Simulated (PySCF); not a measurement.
XPS shifts beside NMR shieldings

Compound: C₅H₈BFO₂.
Atom-mapped SMILES: `[CH2:1]=[C:2](/[CH:3]=[CH:4]\[F:5])[CH2:6][B:7]([OH:8])[OH:9]`

Binding energies: delta-SCF UKS SCAN, pcX-2 on the ionised atom, pcseg-1 elsewhere, spin-free X2C (PySCF). Shieldings: GIAO PBE0/pcSseg-1, non-relativistic, same geometry.

```json
{"atom": "C1", "isotropic shielding (ppm)": "57.5"}
{"atom": "C2", "isotropic shielding (ppm)": "37.2"}
{"atom": "C3", "isotropic shielding (ppm)": "61.8"}
{"atom": "C4", "isotropic shielding (ppm)": "31.6"}
{"atom": "C6", "isotropic shielding (ppm)": "159.3"}
```

**Question.** What are the C 1s binding energies of these atoms?

**Answer.** 
| atom | environment | C 1s (eV) | isotropic shielding (ppm) |
| --- | --- | --- | --- |
| C1 | terminal =CH2 carbon | 289.68 | 57.5 |
| C6 | sp3 carbon bound to boron | 290.17 | 159.3 |
| C3 | alkene CH carbon | 290.91 | 61.8 |
| C2 | fully substituted alkene carbon | 290.92 | 37.2 |
| C4 | vinylic C–F carbon | 292.58 | 31.6 |

**Question.** Among the listed atoms, is the one with the highest binding energy also the least shielded?

**Answer.** Yes: C4 has both (292.58 eV, 31.6 ppm).

By binding energy: C1 < C6 < C3 ≈ C2 < C4. By shielding: C4 < C2 < C1 < C3 < C6.

Spin contamination (⟨S²⟩ against 0.75 for a pure doublet) is marked for C 1s of C2 (0.91) and C 1s of C3 (0.91), which makes these values less certain. Geometry: PBE0-D3(BJ)/def2-SVP, one conformer, isolated molecule.

Timing: of two timed runs behind this (inputs of 17 atoms), the shorter took 29 s of wall time and the longer 2.2 min, on one thread of Arm Neoverse V1. Of these: PBE0/pcSseg-1 NMR shielding, 29 s. The hosts were shared with other jobs.
